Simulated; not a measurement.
`[NH2][GaH][SiH2]O` + `C[SiH](O)O[SiH2]O` → `[NH2][GaH][O][SiH2]O` + `C[SiH](O)[SiH2]O`  (redistribution)

Gas-phase electronic energies from the program, PBE0-D4/def2-TZVP geometries. CCSD(T)/CBS is the MP2 limit (def2-TZVPP, def2-QZVPP) plus CCSD(T) − MP2 in def2-TZVPP, frozen cores. DFT in def2-TZVPP. For Ga outer-core shells are correlated without core-valence functions, which leaves a few kJ/mol of doubt a bond. Scalar relativity is left out up to krypton. One conformer a species, not always the lowest.

```
             level  ΔE (kJ/mol)
           PBE0-D4         70.3
           ωB97X-V         69.6
               PBE         67.8
            r2SCAN         73.0
SCS-MP2/def2-TZVPP         70.1
CCSD(T)/def2-TZVPP         70.9
    MP2/def2-QZVPP         72.6
SCS-MP2/def2-QZVPP         72.0
```

(1) What does CCSD(T)/CBS give? (Estimate.)

Largest T1 diagnostic among the species: 0.014.

Results:

(1) The calculation gave: +74.5 kJ/mol. The listed levels differ from it by -4.2, -4.9, -6.7, -1.5, -4.4, -3.6, -1.9, -2.5 kJ/mol.

From PBE to PBE0 (25 % exact exchange), in def2-TZVPP and without D4, ΔE moves by +3.9 kJ/mol. In def2-TZVPP, CCSD(T) changes the Hartree–Fock value by −8.8 kJ/mol (the triples alone add −2.1 kJ/mol) and MP2 changes it by −9.4 kJ/mol.

CCSD(T)/CBS has its own doubt, a few kJ/mol and more with outer-core shells, so smaller differences from it don't rank the levels.

Wall-clock times of runs on species here (10 to 14 atoms): PBE0-D4/def2-TZVPP single point (4 runs), 2.8 to 4.2 s each on 2 to 4 threads, plus one NVIDIA H100 GPU for one of the runs; CCSD(T)/def2-TZVPP single point (4 runs), 8.5 s to 5.2 min each on 2 to 4 threads, plus one NVIDIA H100 GPU for one of the runs. They ran on various AMD EPYC and Arm Neoverse processors. The hosts and some GPUs were shared, so the times are rough. The program was a development build.
